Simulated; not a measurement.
All-electron atom: Ac4+ in [Hg] 6p5. All-electron calculation, scalar-relativistic Kohn-Sham, r2SCAN, spin-polarised, spherical densities, finite nucleus; open shells are filled with parallel spins first (spin-orbit coupling, left out, can overturn this in heavy ions); meta-GGA in the generalised Kohn-Sham scheme; Fermi nuclear charge, rms radius 5.6697 fm. Program: a radial shooting solver on a logarithmic mesh with Libxc functionals.

Unscreened Slater integrals over Kohn-Sham orbitals (cm^-1). They are taken over the spin-up orbitals.

F0(6p,6p): 105660
F2(6p,6p): 58402
F0(6p,6s): 113630
G1(6p,6s): 72740
F0(6p,5d): 127650
F2(6p,5d): 44052
G1(6p,5d): 13992
G3(6p,5d): 13199
F0(6s,6s): 124870
F0(6s,5d): 146540
G2(6s,5d): 26386
F0(5d,5d): 205890
F2(5d,5d): 109170
F4(5d,5d): 74134

Derived for the open shells (J is the average intra-shell exchange parameter used in DFT+U). 6p: J = F2/5 = 11680 cm^-1.

The run behind this took 0.33 s (wall time) on one thread (processor not recorded).
